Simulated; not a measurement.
Reaction (ligand exchange at the Si–C bond): `OC(F)([SiH3])[SeH]` + `C1NCS1` → `[SiH3]N1CSC1` + `OC(F)[SeH]`

Gas-phase electronic energies from the program, PBE0-D4/def2-TZVP geometries. CCSD(T)/CBS adds triple-zeta CCSD(T) − MP2 to the extrapolated MP2 energy (def2 sets, frozen cores). Functionals use def2-TZVPP. For Se outer-core shells are correlated without core-valence functions, which leaves a few kJ/mol of doubt a bond. Scalar relativity is left out up to krypton. Each species was taken in one conformer, which may not be the lowest.

(1) Is it downhill or uphill in electronic energy at CCSD(T)/CBS, and by how much? (Estimate.)

(2) What do these levels give: PBE-D4, PBE, HF/def2-TZVPP, MP2/def2-TZVPP, CCSD/def2-TZVPP, HF/CBS(def2)? (Best estimate.)

Largest T1 diagnostic among the species: 0.012.

Answers

(1) The program gave: Downhill: ΔE = -0.77 eV.

(2) The program gave: PBE-D4 -0.71, PBE -0.71, HF/def2-TZVPP -0.99, MP2/def2-TZVPP -0.84, CCSD/def2-TZVPP -0.83, HF/CBS(def2) -0.99 eV.

In def2-TZVPP, CCSD(T) changes the Hartree–Fock value by +0.18 eV (the triples alone add +0.03 eV) and MP2 changes it by +0.14 eV. From PBE to PBE0 (25 % exact exchange), in def2-TZVPP and without D4, ΔE moves by −0.06 eV.

Wall-clock times of runs on species here (7 to 12 atoms): PBE-D4/def2-TZVPP single point (4 runs), 2.6 to 9 s each; CCSD(T)/def2-TZVPP single point (4 runs), 29 s to 5.4 min each. They ran on 2 to 4 threads of various AMD EPYC, Arm Neoverse and Intel Xeon processors. The hosts were shared, so the times are rough. The program was a development build.
